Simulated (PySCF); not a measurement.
C2H6F2OSi. Atoms are numbered in the order given.

```xyz
12

C     -2.9006    -0.3710     0.4464
O     -1.5569    -0.0191     0.6529
C     -0.6702    -0.5683    -0.2938
Si     1.0386     0.0650     0.1395
F      2.1093    -0.7105    -0.7986
F      1.1518     1.6365    -0.2271
H     -3.4987     0.1057     1.2363
H     -3.2685    -0.0225    -0.5394
H     -3.0490    -1.4686     0.4990
H     -0.6814    -1.6805    -0.2785
H     -0.9305    -0.2707    -1.3328
H      1.4171    -0.1173     1.5546
```
Charge 0, spin multiplicity 1.

The structure is a stationary point at B3LYP-D3(BJ)/def2-SVP. The structure was generated by enumeration, and PubChem lists no compound with its InChIKey, so it may never have been made. One conformer was computed; it need not be the lowest.

Method: PBE/def2-TZVP (PySCF).

Atomic charges (e):

```csv
atom,Löwdin,IAO,meta-Löwdin
C1,-0.37,-0.22,?
O2,0.16,-0.36,-0.36
C3,-0.46,-0.39,?
Si4,0.09,1.46,?
F5,0.02,-0.51,-0.48
F6,0.03,-0.51,-0.47
H7,0.12,0.16,?
H8,0.10,0.13,?
H9,0.10,0.12,?
H10,0.13,0.14,0.11
H11,0.13,0.14,0.11
H12,-0.04,-0.15,-0.11
```

### Question
Complete the blanks. (An estimate is asked for; the answer gives what the named calculation found.)

### Answer

- C1, meta-Löwdin: -0.13
- C3, meta-Löwdin: -0.28
- Si4, meta-Löwdin: 1.29
- H7, meta-Löwdin: 0.13
- H8, meta-Löwdin: 0.10
- H9, meta-Löwdin: 0.10

Computed Mayer and Wiberg (Löwdin basis) orders of the bonds:
```csv
bond,Mayer,Wiberg
C1–O2,1.01,1.53
O2–C3,0.98,1.51
C3–Si4,0.97,1.12
Si4–F5,1.14,1.73
Si4–F6,1.15,1.74
C1–H7,0.96,0.93
C1–H8,0.96,0.93
C1–H9,0.96,0.93
C3–H10,0.91,0.87
C3–H11,0.92,0.86
Si4–H12,0.93,0.91
```
